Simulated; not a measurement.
Compare A (`C#CC([SiH3])[SiH3]`) with its isomer B (`C#C[SiH2]C[SiH3]`).

Program: an electronic-structure code. Geometries: PBE0-D4/def2-TZVP. ΔE: electronic, gas phase. CCSD(T)/CBS adds triple-zeta CCSD(T) − MP2 to the extrapolated MP2 energy (def2 sets, frozen cores). DFT in def2-TZVPP. Each species was taken in one conformer, which may not be the lowest.

(1) Which is lower in electronic energy at CCSD(T)/CBS, and by how much? (Estimate.)

(2) Give E(B) − E(A) in kcal/mol with CCSD(T)/def2-TZVPP, B2PLYP, MP2/def2-TZVPP, r2SCAN-D4, PBE-D4, ωB97M-V, CCSD/def2-TZVPP. (An estimate is asked.)

Largest T1 diagnostic: 0.012.

Answers

(1) The calculation gave: B, by 14.9 kcal/mol.

(2) The calculation gave: CCSD(T)/def2-TZVPP -14.6, B2PLYP -14.7, MP2/def2-TZVPP -14.1, r2SCAN-D4 -14.2, PBE-D4 -12.5, ωB97M-V -14.3, CCSD/def2-TZVPP -14.8. None reverses the order clearly.

In def2-TZVPP, CCSD(T) changes the Hartree–Fock value by +1.0 kcal/mol (the triples alone add +0.2 kcal/mol) and MP2 changes it by +1.4 kcal/mol. The D4 term adds +1.2 kcal/mol with B3LYP and +0.6 kcal/mol with PBE0; it sums over pairs of atoms, weighted by their polarisabilities, and B3LYP, whose exchange is more repulsive, gets the larger term.

B3LYP here is the variant with VWN-RPA as its local correlation; programs differ in this.

Wall-clock times of runs on species here (13 atoms): PBE-D4/def2-TZVPP single point (2 runs), 3.1 to 3.2 s each; r2SCAN-D4/def2-TZVPP single point (2 runs), 6 to 6.5 s each; wB97M-V/def2-TZVPP single point (2 runs), 15 to 16 s each; CCSD(T)/def2-TZVPP single point (2 runs), 3.4 to 3.5 min each. They ran on 4 threads of Arm Neoverse V1. The hosts were shared with other jobs. The program was a development build.
